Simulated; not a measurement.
Question: The mean radii <r> (bohr) of the occupied orbitals of an atom or ion are listed with their occupations. All-electron calculation, scalar-relativistic Kohn-Sham, Slater X-alpha with alpha = 0.933, spin-polarised, spherical densities, finite nucleus; Fermi nuclear charge, rms radius of each element as measured or else 0.836 A^(1/3) + 0.57 fm. Program: a radial shooting solver on a logarithmic mesh with Libxc functionals.

| orbital | occ. | <r> |
|---|---|---|
| 1s up | 1 | 0.01160 |
| 1s down | 1 | 0.01160 |
| 2s up | 1 | 0.04861 |
| 2s down | 1 | 0.04861 |
| 2p up | 3 | 0.04681 |
| 2p down | 3 | 0.04681 |
| 3s down | 1 | 0.1258 |
| 3s up | 1 | 0.1258 |
| 3p down | 3 | 0.1324 |
| 3p up | 3 | 0.1324 |
| 3d down | 5 | 0.1212 |
| 3d up | 5 | 0.1212 |
| 4s up | 1 | 0.2692 |
| 4s down | 1 | 0.2692 |
| 4p up | 3 | 0.2945 |
| 4p down | 3 | 0.2945 |
| 4d up | 5 | 0.3037 |
| 4d down | 5 | 0.3037 |
| 4f down | 7 | 0.2920 |
| 4f up | 7 | 0.2920 |
| 5s down | 1 | 0.5423 |
| 5s up | 1 | 0.5423 |
| 5p down | 3 | 0.6169 |
| 5p up | 3 | 0.6169 |
| 5d down | 5 | 0.7093 |
| 5d up | 5 | 0.7094 |
| 6s up | 1 | 1.193 |
| 6s down | 1 | 1.191 |
| 6p up | 3 | 1.534 |
| 6p down | 3 | 1.518 |
| 5f up | 7 | 1.013 |
| 5f down | 7 | 1.005 |
| 7s up | 1 | 3.239 |

Name the element and its charge. Open shells, if any, are filled with parallel spins first.

Answer: Z = 102, nobelium, charge +1: No+ in [Rn] 5f14 7s1. The 1s radius gives Z: for a bare nucleus <r> = (2 gamma + 1)/(2Z) with gamma = sqrt(1 - (Z/c)^2), 0.01145 bohr for Z = 102, and screening makes it slightly larger (0.01160 here). The occupations add up to 101, and the charge is Z minus that.

Time and hardware: the run behind this took 0.43 s (wall time) on one thread (processor not recorded).
